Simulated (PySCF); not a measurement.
Molecule: SMILES CN[SiH2]F, CH₆FNSi.

Cartesian coordinates in Å; atom numbers follow the order of the lines, from 1:
```xyz
10

C    -1.599   -0.296    0.023
N    -0.329    0.266   -0.359
Si    1.203   -0.170    0.270
F     2.275    0.762   -0.518
H    -2.266    0.437    0.513
H    -1.452   -1.116    0.744
H    -2.147   -0.729   -0.833
H    -0.367    1.021   -1.033
H     1.357    0.101    1.731
H     1.549   -1.600    0.018
```

Geometry PBE0-D3(BJ)/def2-SVP throughout; GIAO in PySCF, gas phase, one conformer, non-relativistic; equivalent atoms averaged; functional PBE0.

Q: How do the shifts δ (against TMS, NH3, CFCl3 at the same level) depend on the basis set? (ppm; last column core-seconds on shared hosts with different chips, so compare them loosely)

A: 
```tsv
basis set	functions	C1	N2	Si3	F4	H9/H10	H5/H6/H7	H8	core-s
STO-3G	30	33.8	-48.2	-24.4	-227.8	2.63	1.20	-2.84	1.9
6-31G	52	25.5	-11.9	23.2	-238.4	5.81	2.49	-1.40	3.7
pcSseg-0	52	28.4	-12.3	-14.4	-249.8	6.18	2.55	-1.71	3.4
6-31G*	72	25.7	-1.3	5.1	-180.2	5.65	2.41	-0.75	4.6
def2-SVP	90	24.3	6.8	-20.9	-169.3	5.23	2.27	-0.62	5.1
cc-pVDZ	90	25.7	9.3	-14.7	-187.5	5.22	2.42	-0.66	5.6
pcSseg-1	105	25.7	7.1	-15.1	-203.7	5.23	2.53	-0.34	5.8
aug-cc-pVDZ	150	24.7	6.1	-8.4	-199.5	5.57	2.62	-0.24	11
6-311+G(2d,p)	152	24.8	9.9	-16.6	-204.7	5.53	2.50	-0.34	9.9
def2-TZVP	166	25.5	11.7	-19.6	-191.1	5.50	2.50	-0.34	11
cc-pVTZ	208	25.5	10.1	-9.3	-193.3	5.34	2.51	-0.28	18
IGLO-III	209	25.9	9.4	-21.3	-200.0	5.45	2.54	-0.18	15
pcSseg-2	235	26.5	8.7	-19.1	-198.8	5.32	2.55	-0.07	37
```

Q: Which nucleus moves most, in ppm?

A: F4 (fluorine bonded to Si): from -249.8 ppm with pcSseg-0 to -169.3 ppm with def2-SVP. The smallest spread is 1.42 ppm, at H5/H6/H7. Proton shifts span only some 12 ppm, so a few tenths of a ppm matter as much there as several ppm in carbon.

Q: Taking the largest basis, pcSseg-2 (235 functions), as the yardstick, rank the others by their worst heavy-atom deviation.

A: IGLO-III 2.2 ppm (209 functions), pcSseg-1 5.0 ppm (105 functions), 6-311+G(2d,p) 5.9 ppm (152 functions), def2-TZVP 7.6 ppm (166 functions), cc-pVTZ 9.9 ppm (208 functions), aug-cc-pVDZ 10.8 ppm (150 functions), cc-pVDZ 11.3 ppm (90 functions), 6-31G* 24.2 ppm (72 functions), def2-SVP 29.4 ppm (90 functions), 6-31G 42.3 ppm (52 functions), pcSseg-0 51.0 ppm (52 functions), STO-3G 56.9 ppm (30 functions).

A small basis that lands close on one nucleus may do so by chance; judge by the trend and by all nuclei.
